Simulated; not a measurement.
Q: Charge is removed step by step from the 7s1/2 level of Ra, starting from [Rn] 7s2. All-electron calculation, Dirac Kohn-Sham, PBE, spin-unpolarised, spherical densities, finite nucleus; Fermi nuclear charge, rms radius 5.7211 fm. Program: a radial shooting solver on a logarithmic mesh with Libxc functionals. At the starting occupation the eigenvalue is -3.279 eV. Estimate the energy to remove one whole electron from this level, the eigenvalue at the end, and how far E(n) bends from a straight line.

A: Delta-SCF 5.439 eV; final eigenvalue -7.692 eV; the deviation from the straight line is -0.552 eV at 0.5 electron removed, the largest on the grid computed. Slater's transition state (half an electron removed) gives 5.416 eV. Integrating minus the eigenvalue over the occupation (Janak's theorem) gives 5.439 eV. The mean slope of the eigenvalue, de/dn, is 4.41 eV per electron. Ionisation energy of Ra in the NIST Atomic Spectra Database: 5.278 eV (measured).

Beside tabulated values, note that spin-unpolarised runs miss the spin-polarisation part of the exchange energy of open shells.

Cost: 9 timed runs behind this needed 0.23 to 0.24 s of wall time each (median 0.24 s), on one thread (processor not recorded).
